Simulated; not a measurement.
Species: Co3+. Configuration: [Ar] 3d6. Calculated with a radial shooting solver on a logarithmic mesh with Libxc functionals: Dirac Kohn-Sham, HCTH/407, spin-unpolarised, spherical densities, finite nucleus; open shells are shared between the two j in proportion to 2j + 1; Fermi nuclear charge, rms radius 3.7875 fm.

Normalised radial functions P(r) = r R(r) (large component), r in bohr:

r	3d5/2
0.003821	0.0000
0.004819	0.0000
0.006127	0.0000
0.007788	0.0001
0.009901	0.0002
0.01259	0.0004
0.016	0.0007
0.02034	0.0014
0.02586	0.0028
0.03261	0.0052
0.04146	0.0100
0.0527	0.0186
0.067	0.0341
0.08517	0.0607
0.1083	0.1047
0.1376	0.1735
0.175	0.2743
0.2207	0.4057
0.2805	0.5714
0.3566	0.7487
0.4533	0.9063
0.5763	1.0034
0.7326	1.0063
0.9314	0.9095
1.184	0.7366
1.493	0.5337
1.898	0.3336
2.413	0.1768
3.068	0.0733

3d5/2: eigenvalue -45.743 eV, 0 radial nodes, <r> = 0.933 bohr, 90 % of the charge inside 1.57 bohr.

Cost: the calculation behind this took 0.14 s on one thread (processor not recorded).
